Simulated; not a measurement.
A set of 12 reactions (redistribution), with CCSD(T)/CBS values in kJ/mol:

| reaction | ΔE |
| --- | --- |
| `[SiH3][SiH2][SiH2][SiH2][GeH2][SiH3]` + `C[Te][GeH3]` → `C[Te][SiH2][SiH3]` + `[SiH3][GeH2][SiH2][SiH2][GeH3]` | -9.2 |
| `[SiH3]C[SiH2][TeH]` + `N[SiH2]C=S` → `[SiH3]C[SiH2]C=S` + `N[SiH2][TeH]` | 0.0 |
| `[OH][Ga]([OH])[SeH]` + `[OH][GeH]([SH])[CH2]F` → `[OH][GeH]([SH])[SeH]` + `[OH][Ga]([OH])[CH2]F` | 33.9 |
| `CB(N)Br` + `OB([SiH3])Cl` → `CB(N)B(O)Cl` + `[SiH3]Br` | -5.7 |
| `C[NH][Zr]([Cl])([Cl])[Cl]` + `[CH3][Al]([NH2])[OH]` → `[CH3][Zr]([Cl])([Cl])[Cl]` + `C[NH][Al]([NH2])[OH]` | 42.6 |
| `[NH2][Ga]([OH])[OH]` + `N[SiH2][SiH](O)F` → `[NH2][Ga]([NH2])[OH]` + `O[SiH2][SiH](O)F` | -20.2 |
| `[F][AlH][SiH2]Cl` + `BN([SiH3])C=C` → `BN([SiH3])[SiH2]Cl` + `C=[CH][AlH][F]` | -110.8 |
| `[F][Ti]([F])([F])[Cl]` + `[SiH3][NH][AlH][Cl]` → `[F][Ti]([F])([Cl])[Cl]` + `[F][AlH][NH][SiH3]` | -7.9 |
| `FBO[SiH2][SiH3]` + `BC[SiH3]` → `BCBF` + `[SiH3]O[SiH2][SiH3]` | 39.1 |
| `C[O][Ga]([OH])[O]C` + `O[AsH2]` → `C[O][Ga]([OH])[OH]` + `CO[AsH2]` | -18.1 |
| `C[BH][SnH2][GaH2]` + `CB(C)F` → `CBB(C)F` + `[CH3][SnH2][GaH2]` | 56.9 |
| `N[SiH](O)[Si](N)(Cl)Cl` + `CS[SiH](N)Cl` → `N[SiH](Cl)[Si](N)(Cl)Cl` + `CS[SiH](N)O` | -7.4 |

Program: an electronic-structure code. Geometries: PBE0-D4/def2-TZVP. ΔE: electronic, gas phase. CCSD(T)/CBS is the MP2 limit (def2-TZVPP, def2-QZVPP) plus CCSD(T) − MP2 in def2-TZVPP, frozen cores. DFT in def2-TZVPP. B3LYP here is the variant with VWN-RPA as its local correlation; programs differ in this. def2 core potentials past Kr. For As, Br, Ga, Ge, Se, Sn, Te, Ti, Zr outer-core shells are correlated without core-valence functions, which leaves a few kJ/mol of doubt a bond. Scalar relativity is left out up to krypton. One conformer a species, not always the lowest.

Q: Give the mean, mean absolute and largest difference (level minus CCSD(T)/CBS, kJ/mol) for: PBE-D4, r2SCAN-D4, PBE0-D4, ωB97X-V, B2PLYP, PBE, PBE0, B3LYP, MP2/def2-TZVPP, SCS-MP2/def2-TZVPP, CCSD/def2-TZVPP, CCSD(T)/def2-TZVPP, SCS-MP2/def2-QZVPP, HF/CBS(def2). (An estimate is asked.)

A: the program gave:
```
             level  mean  mean absolute  largest
            PBE-D4   6.2            7.5     30.7
         r2SCAN-D4   3.5            4.0     10.3
           PBE0-D4   4.8            5.2     21.4
           ωB97X-V   2.6            3.5     15.7
            B2PLYP   0.7            1.4      3.4
               PBE   5.7            7.2     32.8
              PBE0   4.4            4.9     23.3
             B3LYP   1.2            2.6     11.8
    MP2/def2-TZVPP   0.6            3.0     -9.2
SCS-MP2/def2-TZVPP  -0.1            2.4     -8.4
   CCSD/def2-TZVPP   1.3            2.0      8.6
CCSD(T)/def2-TZVPP   1.9            2.2      4.2
SCS-MP2/def2-QZVPP  -1.3            1.9     -9.2
      HF/CBS(def2)  -2.4            6.5    -12.4
```

The largest T1 diagnostic in the set is 0.024, for `[F][Ti]([F])([Cl])[Cl]` (customary mark 0.02).

CCSD(T)/CBS is a level of theory with its own doubt, and the functionals carry their triple-zeta basis error, so these figures describe this set and don't rank the functionals.

Wall times of runs on species here (5 to 20 atoms): PBE-D4/def2-TZVPP single point (48 runs), 0.8 to 12 s each on 2 to 4 threads, plus one NVIDIA H100 GPU for 8 of the runs; r2SCAN-D4/def2-TZVPP single point (48 runs), 1.8 to 15 s each on 2 to 4 threads, plus one NVIDIA H100 GPU for 8 of the runs; wB97X-V/def2-TZVPP single point (48 runs), 2.5 to 28 s each on 2 to 4 threads, plus one NVIDIA H100 GPU for 8 of the runs; PBE0-D4/def2-TZVP relaxation (48 runs), 5.5 s to 5.1 min each on 2 to 4 threads, plus one NVIDIA H100 GPU for 10 of the runs; CCSD(T)/def2-TZVPP single point (48 runs), 3.6 s to 9.9 min each on 2 to 4 threads, plus one NVIDIA H100 GPU for 10 of the runs; PBE0-D4/def2-TZVP vibrational analysis (33 runs), 20 s to 4.2 min each on 2 to 4 threads, plus one NVIDIA H100 GPU for 4 of the runs. They ran on various AMD EPYC, Arm Neoverse and Intel Xeon processors (where recorded). Some hosts and some GPUs were shared, so the times are rough. The program was a development build.
